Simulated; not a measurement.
Reactions of FH$_{2}$ISi (`F[SiH2]I`).

Calculated with an electronic-structure code (gas phase, PBE0-D4/def2-TZVP geometries, no zero-point term in ΔE). CBS: MP2 limit from def2 TZ/QZ plus the TZ coupled-cluster correction, frozen cores. This one scheme is used for every species, atoms too. DFT in def2-TZVPP. Open shells (•) are unrestricted, without spin–orbit coupling. Spin–orbit coupling would lower the free atoms: strongly for I. def2 core potentials past Kr. For I outer-core shells are correlated without core-valence functions, so the limit isn't a true one: a few kJ/mol of doubt a bond, and 10 to 20 or more in all where bonds break to atoms. Each species was taken in one conformer, which may not be the lowest. Close contacts that the SMILES don't draw, and that count in the energies: S···B 2.43 Å in `CB(F)C(O)S`.

| reaction | CCSD(T)/CBS(def2) (kcal/mol) |
| --- | --- |
| `F[SiH2]I` + `C=C[SiH2]O` → `C=C[SiH2]O[SiH2]F` + HI | ? |
| `F[SiH2]I` + NH₃ → `N[SiH2]I` + H–F | 16.9 |
| `F[SiH2]I` → H• + `F[SiH]I`• | 97.5 |
| `F[SiH2]I` → I• + `F[SiH2]`• | ? |
| `F[SiH2]I` + `CN[SiH2]Cl` → `CN([SiH2]F)[SiH2]Cl` + HI | ? |
| `F[SiH2]I` + `CB(F)C(O)S` → `OC(S)[SiH2]F` + `CB(F)I` | 6.4 |
| `F[SiH2]I` + `CN[SiH2]O` → `CN([SiH2]O)[SiH2]F` + HI | 1.4 |
| `F[SiH2]I` + H₂ → `[SiH3]I` + H–F | 26.2 |
| `F[SiH2]I` + `BCS` → `BCS[SiH2]F` + HI | 4.3 |
| `F[SiH2]I` + CH₃SH → `CS[SiH2]I` + H–F | 14.8 |

Problem. Fill in the missing values. (Estimate.)

Solution. The calculation gave: `F[SiH2]I` + `C=C[SiH2]O` → `C=C[SiH2]O[SiH2]F` + HI: -10.9 kcal/mol; `F[SiH2]I` → I• + `F[SiH2]`•: +88.4 kcal/mol; `F[SiH2]I` + `CN[SiH2]Cl` → `CN([SiH2]F)[SiH2]Cl` + HI: +3.0 kcal/mol.

Largest T1 diagnostic: 0.014, for `F[SiH2]`•.

Wall-clock times of runs on species here (2 to 14 atoms): PBE0-D4/def2-TZVPP single point (22 runs), 0.05 to 7 s each on 2 to 4 threads, plus one NVIDIA H100 GPU for 3 of the runs; PBE0-D4/def2-TZVP vibrational analysis (19 runs), 0.15 s to 4 min each on 2 to 4 threads, plus one NVIDIA H100 GPU for 2 of the runs. They ran on various AMD EPYC, Arm Neoverse and Intel Xeon processors (where recorded). Some hosts and some GPUs were shared, so the times are rough. The program was a development build.
